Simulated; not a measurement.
Consider the substitution at a C–O bond: `C#C[O][AlH][CH3]` + H₂Se → `C#C[SeH]` + `[CH3][AlH][OH]`.

Gas-phase electronic energies from the program, PBE0-D4/def2-TZVP geometries. CCSD(T)/CBS adds triple-zeta CCSD(T) − MP2 to the extrapolated MP2 energy (def2 sets, frozen cores). Functionals use def2-TZVPP. B3LYP here is the variant with VWN-RPA as its local correlation; programs differ in this. HSE06 is defined as in plane-wave codes. For Se outer-core shells are correlated without core-valence functions, which leaves a few kJ/mol of doubt a bond. Scalar relativity is left out up to krypton. One conformer a species, not always the lowest.

`C#C[O][AlH][CH3]`:

Cartesian coordinates in Å:
```
C -0.330 -1.981 1.890
C 0.004 -0.845 1.683
O 0.365 0.368 1.485
Al 0.430 1.312 0.035
C -0.114 0.479 -1.623
H -0.623 -2.983 2.084
H 0.949 2.772 0.309
H -1.134 0.091 -1.543
H 0.526 -0.380 -1.849
H -0.074 1.165 -2.471
```

H₂Se:

Cartesian coordinates in Å:
```
Se -0.585 -0.191 0.299
H 0.292 -0.787 -0.715
H 0.293 0.978 0.416
```

`C#C[SeH]`:

Cartesian coordinates in Å:
```
C 0.625 -0.841 -0.779
C 0.245 -0.024 0.019
Se -0.190 1.230 1.269
H 0.951 -1.565 -1.488
H -1.632 1.200 0.978
```

`[CH3][AlH][OH]`:

Cartesian coordinates in Å:
```
C -0.599 -0.206 -1.098
Al 0.460 -0.190 0.528
O 0.314 1.162 1.550
H 0.043 -0.218 -1.984
H -1.252 0.668 -1.167
H -1.223 -1.103 -1.155
H 1.451 -1.355 0.959
H 0.806 1.243 2.366
```

```tsv
level	ΔE (kJ/mol)	difference from CCSD(T)/CBS
PBE-D4	-26.1	13.8
revPBE-D4	-28.0	11.9
BLYP-D4	-27.1	12.8
r2SCAN-D4	-26.3	13.6
B97M-V	-27.2	12.7
PBE0-D4	-24.6	15.3
B3LYP-D4	-25.3	14.6
r2SCANh-D4	-25.7	14.2
r2SCAN0-D4	-24.8	15.1
HSE06-D4	-24.7	15.2
BHLYP-D4	-23.7	16.2
CAM-B3LYP-D4	-22.9	17.0
ωB97X-V	-27.0	12.9
ωB97M-V	-29.8	10.1
B2PLYP	-34.0	5.9
PBE-QIDH	-33.0	6.9
PBE	-26.8	13.1
revPBE	-29.5	10.4
r2SCAN	-26.8	13.1
PBE0	-25.4	14.5
B3LYP	-26.1	13.8
r2SCAN0	-25.4	14.5
HSE06	-25.5	14.4
BHLYP	-24.0	15.9
CAM-B3LYP	-23.8	16.1
LC-ωPBE	-26.1	13.8
RPA@PBE/def2-TZVPP	-39.1	0.8
MP2/def2-SVP	-19.1	20.8
CCSD/def2-SVP	-13.1	26.8
CCSD(T)/def2-SVP	-14.0	25.9
MP2/def2-TZVPP	-47.7	-7.8
SCS-MP2/def2-TZVPP	-45.2	-5.3
CCSD/def2-TZVPP	-37.5	2.4
CCSD(T)/def2-TZVPP	-39.6	0.3
HF/def2-QZVPP	-19.9	20.0
MP2/def2-QZVPP	-47.7	-7.8
SCS-MP2/def2-QZVPP	-45.5	-5.6
HF/CBS(def2)	-19.8	20.1
MP2/CBS(def2)	-47.9	-8.0
CCSD/CBS(def2)	-37.8	2.1
CCSD(T)/CBS	-39.9	0
```

Largest T1 diagnostic among the species: 0.013.

From BLYP to BHLYP (50 % exact exchange), in def2-TZVPP and without D4, ΔE moves by +3.9 kJ/mol. Leaving LDA and LC-ωPBE aside and taking each functional with its dispersion term where it has one, the values spread over 11.2 kJ/mol, from B2PLYP to CAM-B3LYP-D4. LDA lies +11.6 kJ/mol from PBE without D4. In def2-TZVPP, CCSD(T) changes the Hartree–Fock value by −19.4 kJ/mol (the triples alone add −2.1 kJ/mol) and MP2 changes it by −27.4 kJ/mol.

CCSD(T)/CBS has its own doubt, a few kJ/mol and more with outer-core shells, so smaller differences from it don't rank the levels.

Wall-clock times of runs on species here (3 to 10 atoms): BLYP-D4/def2-TZVPP single point (4 runs), 0.5 to 3.2 s each; LC-wPBE/def2-TZVPP single point (4 runs), 0.72 to 3.8 s each; B3LYP-D4/def2-TZVPP single point (4 runs), 0.81 to 7 s each; r2SCAN-D4/def2-TZVPP single point (4 runs), 1.3 to 7.5 s each; wB97M-V/def2-TZVPP single point (4 runs), 1.8 to 17 s each; PBE0-D4/def2-TZVP vibrational analysis (4 runs), 4.5 s to 3.7 min each. They ran on 2 threads of various AMD EPYC and Arm Neoverse processors (where recorded). Some hosts were shared, and the program was a development build.
